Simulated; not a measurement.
Cost and result up the ladder for trans-MoCpI(CO)2(phosphinine) (C12H10IMoO2P) (27 atoms). The state is a singlet with charge 0. Geometry: PBE-D4/def2-SVP.

```tsv
atom	x (Å)	y (Å)	z (Å)
C1	-1.5733	-1.7668	0.0016
C2	-1.1693	-1.5242	-1.3679
C3	-2.2574	-0.8821	-2.0420
C4	-3.3165	-0.7250	-1.0954
C5	-2.9069	-1.2703	0.1617
C6	-0.5520	1.8653	-1.4669
C7	1.9348	1.5687	0.7905
C8	3.2703	1.3467	1.1403
C9	3.8928	0.0856	1.1320
C10	3.2143	-1.0878	0.7628
C11	1.8702	-1.1359	0.3704
C12	-1.3886	1.3178	1.4936
I13	-3.3313	2.6239	-0.4639
Mo14	-1.4206	0.5079	-0.3140
O15	-0.0207	2.6076	-2.1932
O16	-1.3724	1.7241	2.5870
P17	0.8720	0.2874	0.2965
H18	-0.9889	-2.2873	0.7701
H19	-0.2209	-1.8261	-1.8291
H20	-2.2790	-0.5677	-3.0917
H21	-4.2773	-0.2364	-1.2927
H22	-3.5094	-1.3032	1.0767
H23	1.5141	2.5854	0.8219
H24	3.8696	2.2216	1.4427
H25	4.9503	0.0148	1.4257
H26	3.7724	-2.0390	0.7829
H27	1.4239	-2.1049	0.1001
```

The program on 2 threads of AMD EPYC 7R13 on a shared host and a share (18 GiB) of an NVIDIA H100 80GB HBM3. Times are rough, and most runs start from the orbitals of an earlier one. No level here is sound enough to serve as a yardstick. Binding counts from free atoms at the same level (C triplet, I doublet, Mo septet, O triplet, P quartet, H doublet; other spins of the atoms weren't run), without zero-point energy or a counterpoise term.

In the def2 sets I, Mo take a core potential; there is no spin–orbit coupling. Single mean-field runs in def2-TZVP are fitted with def2-universal-jkfit. No other spin state of charge 0 was run. Another isomer (singlet) lies 0.08 eV lower at PBE0-D4/def2-TZVP; other spin states weren't run for this one.

Run but left out: HF/STO-3G (restricted singlet, unstable in another Hartree–Fock run and untested here); MP2/def2-TZVP (restricted singlet, unstable towards broken spin symmetry).

```json
{"level": "PBE0-D4/def2-TZVP", "functions": "621", "wall time": "3.9 s"}
{"level": "PBE-D4/def2-TZVP (with forces)", "functions": "621", "wall time": "4.6 s"}
{"level": "r2SCAN-D4/def2-TZVP", "functions": "621", "wall time": "4.8 s"}
{"level": "PBE-D4/def2-SVP", "functions": "321", "wall time": "4.8 s"}
{"level": "LDA (SPW92)/def2-TZVP", "functions": "621", "wall time": "6 s"}
{"level": "PBE0-D4/def2-SVP", "functions": "321", "wall time": "7.5 s"}
```

Problem. Estimate what each level gives for the binding energy per atom (eV).

Solution. 
```json
{"level": "PBE0-D4/def2-TZVP", "binding energy per atom (eV)": "4.99", "remarks": "restricted SCF unstable in HF"}
{"level": "PBE-D4/def2-TZVP (with forces)", "binding energy per atom (eV)": "5.15", "remarks": "–"}
{"level": "r2SCAN-D4/def2-TZVP", "binding energy per atom (eV)": "4.95", "remarks": "restricted SCF unstable in HF"}
{"level": "PBE-D4/def2-SVP", "binding energy per atom (eV)": "5.22", "remarks": "restricted SCF unstable in HF"}
{"level": "LDA (SPW92)/def2-TZVP", "binding energy per atom (eV)": "5.79", "remarks": "restricted SCF unstable in HF"}
{"level": "PBE0-D4/def2-SVP", "binding energy per atom (eV)": "5.05", "remarks": "restricted SCF unstable in HF"}
```
